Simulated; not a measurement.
Task: Name a neutral molecule of C, Ge, Si and H with LUMO energy (PBE/def2-TZVPP) between -1.65 and -1.35 eV and HOMO energy (PBE/def2-TZVPP) between -5.85 and -5.55 eV (PBE0-D4/def2-TZVP geometry).

Result: `[SiH3][SiH]1[CH2][GeH2]1` (-1.42 eV, -5.58 eV); `[CH3][GeH]1[SiH2][SiH2]1` (-1.62 eV, -5.57 eV). Other molecules can fit too; these were computed, each in one conformer that needn't be the lowest.

Wall times of runs on species here: PBE0-D4/def2-TZVP relaxation (2 runs), 28 to 35 s each. They ran on 4 threads of Arm Neoverse V1 or Arm Neoverse V2. Shared hosts; development build.
